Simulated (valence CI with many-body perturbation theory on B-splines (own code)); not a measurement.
## E1 transitions of Cf16+

Calculated by relativistic CI+MBPT: four valence electrons over a frozen Dirac-Fock core [Xe] 4f14 5d10, a basis of 7 s, 7 p, 7 d, 7 f, 4 g, 2 h functions for each j, with the one-electron correlation potential Σ1 (screened to all orders), the two-electron term Σ2, the three-electron term Σ3, Breit, model QED; selected single and double excitations, second order for the rest, scaled by the run's own slope (own B-spline code, finite nucleus).

No measured levels were compared; by estimate terms of the open shell hold to a few per cent of their energy, and close levels can change places; configurations with another count of f electrons can be misplaced by thousands of cm⁻¹. Among the levels kept, up to 270 cm⁻¹ of a level comes from second order outside the variational space, and about a tenth of that is noise between levels of different J, which matters for small intervals.

Lines 51 to 100 of 500 in falling wavelength, among levels below 470110 cm⁻¹, chosen from the strongest by gf and those to the six lowest levels. Wavelengths and rates use the calculated energies, so an error of 2000 cm⁻¹ moves a line at 46.55 nm by 0.93 % and its rate by three times that or more. Electric multipoles are in the length gauge, E1 and E2 with the static RPA response of the core. Weak lines are less certain than strong ones. Lines between different terms over intervals too small for the method are left out, as are lines whose strength nearly cancels. Where a level lies close to another of its J and parity, the split of strength between their lines is uncertain. The highest levels of a list are the least certain.

Levels are named by their leading jj configuration (3d3/2^4 stands for four electrons in 3d with j = 3/2), which in mixed levels can hold well under half, so a name can repeat and another be missing. Letters in brackets count levels of one name in rising energy.

| λ vac (nm) | Upper | Lower | A (s⁻¹) | S (a.u.) |
| --- | --- | --- | --- | --- |
| 46.55 | (5f5/2 5f7/2 6s 6p1/2) J=5 [b] | (5f5/2 5f7/2 6s^2) J=6 | 7.10e+07 | 3.89e-02 |
| 46.48 | (5f5/2 5f7/2 6s 6p1/2) J=6 [d] | (5f7/2^2 6s^2) J=6 | 1.60e+08 | 1.03e-01 |
| 46.40 | (5f5/2 5f7/2^2 6s) J=7 [a] | (5f5/2 5f7/2 6s^2) J=6 | 1.09e+08 | 8.02e-02 |
| 46.39 | (5f5/2^2 5f7/2 6s) J=1 [a] | (5f5/2 5f7/2 6s^2) J=2 | 8.48e+08 | 1.25e-01 |
| 46.36 | (5f5/2 5f7/2 6s 6p1/2) J=5 [a] | (5f7/2 6s^2 6p1/2) J=4 | 1.48e+07 | 8.03e-03 |
| 46.34 | (5f5/2 5f7/2 6s 6p1/2) J=4 [a] | (5f7/2 6s^2 6p1/2) J=4 | 6.84e+07 | 3.02e-02 |
| 46.34 | (5f7/2 6s 6p1/2 6p3/2) J=5 | (5f5/2 6s^2 6p3/2) J=4 | 5.54e+08 | 2.99e-01 |
| 46.33 | (5f7/2 6s 6p1/2 6p3/2) J=3 [b] | (5f7/2 6s^2 6p3/2) J=3 | 2.66e+08 | 9.13e-02 |
| 46.29 | (5f5/2 5f7/2 6s 6p1/2) J=4 [b] | (5f5/2 5f7/2 6s^2) J=3 | 1.12e+08 | 4.96e-02 |
| 46.27 | (5f7/2 6s 6p1/2 6p3/2) J=3 [a] | (6s^2 6p1/2 6p3/2) J=2 | 1.81e+08 | 6.18e-02 |
| 46.23 | (6s 6p1/2^2 6p3/2) J=2 | (6s^2 6p1/2 6p3/2) J=2 | 3.05e+08 | 7.43e-02 |
| 46.15 | (5f5/2 5f7/2 6s 6p1/2) J=4 [c] | (5f5/2 5f7/2 6s^2) J=4 | 2.66e+08 | 1.16e-01 |
| 46.14 | (5f5/2^2 5f7/2 6s) J=3 [b] | (5f5/2 5f7/2 6s^2) J=2 | 1.18e+08 | 4.00e-02 |
| 46.13 | (5f5/2 5f7/2 6s 6p3/2) J=5 [b] | (5f7/2 6s^2 6p3/2) J=5 | 1.90e+08 | 1.01e-01 |
| 46.10 | (5f5/2^2 6s 6p1/2) J=2 [b] | (5f5/2^2 6s^2) J=2 | 1.33e+09 | 3.21e-01 |
| 46.07 | (5f5/2 5f7/2 6s 6p1/2) J=6 [a] | (5f5/2 5f7/2 6s^2) J=5 | 9.65e+08 | 6.05e-01 |
| 46.06 | (5f7/2 6s 6p1/2 6p3/2) J=2 | (5f7/2 6s^2 6p3/2) J=3 | 1.52e+08 | 3.65e-02 |
| 46.01 | (5f5/2 5f7/2 6s 6p3/2) J=3 [a] | (5f7/2 6s^2 6p3/2) J=3 | 1.51e+08 | 5.09e-02 |
| 45.93 | (5f7/2^2 6s 6p1/2) J=4 [a] | (5f7/2^2 6s^2) J=4 | 8.86e+07 | 3.81e-02 |
| 45.88 | (5f5/2 5f7/2 6s 6p3/2) J=4 [c] | (5f7/2 6s^2 6p3/2) J=3 | 1.09e+08 | 4.68e-02 |
| 45.87 | (5f5/2^2 6s 6p1/2) J=5 | (5f5/2^2 6s^2) J=4 | 1.32e+09 | 6.91e-01 |
| 45.81 | (5f5/2^2 5f7/2 6s) J=3 [e] | (5f7/2^2 6s^2) J=2 | 1.74e+08 | 5.78e-02 |
| 45.74 | (5f5/2^2 6s 6p1/2) J=2 [a] | (5f5/2 6s^2 6p1/2) J=3 | 5.12e+08 | 1.21e-01 |
| 45.70 | (5f5/2^2 6s 6p1/2) J=1 [b] | (5f5/2^2 6s^2) J=0 | 1.31e+09 | 1.85e-01 |
| 45.69 | (5f5/2 5f7/2^2 6s) J=1 [a] | (5f7/2^2 6s^2) J=2 | 5.89e+08 | 8.32e-02 |
| 45.66 | (5f5/2^2 5f7/2 6s) J=3 [c] | (5f7/2^2 6s^2) J=4 | 1.41e+08 | 4.65e-02 |
| 45.64 | (5f5/2 6s 6p1/2 6p3/2) J=2 [b] | (6s^2 6p1/2 6p3/2) J=2 | 6.89e+08 | 1.62e-01 |
| 45.61 | (5f5/2 5f7/2 6s 6p3/2) J=5 [c] | (5f7/2 6s^2 6p3/2) J=4 | 1.86e+08 | 9.57e-02 |
| 45.48 | (5f5/2^2 5f7/2 6s) J=4 [c] | (5f7/2^2 6s^2) J=4 | 1.57e+08 | 6.57e-02 |
| 45.45 | (5f5/2 6s 6p1/2 6p3/2) J=2 [b] | (5f5/2 6s^2 6p3/2) J=1 | 1.86e+08 | 4.31e-02 |
| 45.38 | (5f5/2^2 5f7/2 6s) J=4 [a] | (5f5/2 5f7/2 6s^2) J=4 | 3.67e+08 | 1.52e-01 |
| 45.37 | (5f5/2^2 6s 6p3/2) J=2 [b] | (5f5/2 6s^2 6p3/2) J=2 | 2.59e+08 | 5.98e-02 |
| 45.36 | (5f5/2 5f7/2^2 6s) J=6 [a] | (5f7/2^2 6s^2) J=6 | 6.15e+07 | 3.68e-02 |
| 45.32 | (5f5/2^2 5f7/2 6s) J=7 | (5f7/2^2 6s^2) J=6 | 1.71e+08 | 1.17e-01 |
| 45.29 | (5f5/2 5f7/2 6s 6p1/2) J=2 [d] | (5f5/2 5f7/2 6s^2) J=1 | 2.11e+08 | 4.83e-02 |
| 45.27 | (5f5/2^2 5f7/2 6s) J=6 [a] | (5f5/2 5f7/2 6s^2) J=5 | 1.38e+08 | 8.23e-02 |
| 45.17 | (5f5/2 5f7/2 6s 6p1/2) J=4 [c] | (5f5/2 5f7/2 6s^2) J=3 | 3.55e+08 | 1.45e-01 |
| 45.13 | (5f5/2 5f7/2^2 6s) J=5 [a] | (5f7/2^2 6s^2) J=4 | 1.83e+08 | 9.13e-02 |
| 45.13 | (5f5/2 5f7/2 6s 6p1/2) J=3 [d] | (5f5/2 5f7/2 6s^2) J=2 | 1.02e+09 | 3.22e-01 |
| 45.11 | (5f5/2 5f7/2 6s 6p3/2) J=4 [d] | (5f7/2 6s^2 6p3/2) J=4 | 1.52e+08 | 6.21e-02 |
| 45.09 | (5f5/2 5f7/2 6s 6p3/2) J=2 [a] | (5f7/2 6s^2 6p3/2) J=3 | 1.73e+08 | 3.91e-02 |
| 44.99 | (5f5/2 5f7/2 6s 6p3/2) J=4 [e] | (5f7/2 6s^2 6p3/2) J=4 | 1.31e+08 | 5.31e-02 |
| 44.96 | (5f5/2 6s 6p1/2 6p3/2) J=5 | (5f5/2 6s^2 6p3/2) J=4 | 1.09e+09 | 5.36e-01 |
| 44.91 | (5f7/2^2 6s 6p1/2) J=2 | (5f7/2^2 6s^2) J=2 | 9.50e+08 | 2.12e-01 |
| 44.90 | (5f5/2 6s 6p1/2 6p3/2) J=4 [b] | (5f5/2 6s^2 6p3/2) J=3 | 9.07e+08 | 3.65e-01 |
| 44.89 | (5f5/2 5f7/2 6s 6p1/2) J=6 [c] | (5f5/2 5f7/2 6s^2) J=6 | 4.94e+08 | 2.87e-01 |
| 44.89 | (5f5/2 5f7/2 6s 6p1/2) J=7 | (5f5/2 5f7/2 6s^2) J=6 | 2.02e+09 | 1.35e+00 |
| 44.84 | (5f5/2^2 5f7/2 6s) J=5 [b] | (5f5/2 5f7/2 6s^2) J=4 | 2.27e+08 | 1.11e-01 |
| 44.68 | (5f5/2 5f7/2 6s 6p1/2) J=4 [d] | (5f5/2 5f7/2 6s^2) J=4 | 5.02e+08 | 1.99e-01 |
| 44.67 | (5f5/2 5f7/2 6s 6p1/2) J=2 [b] | (5f5/2 5f7/2 6s^2) J=3 | 2.82e+08 | 6.20e-02 |

Time and hardware: the run behind this needed 5.9 min of wall time on one thread of Intel Xeon at 2.3 GHz. The host was shared, so the time is rough.
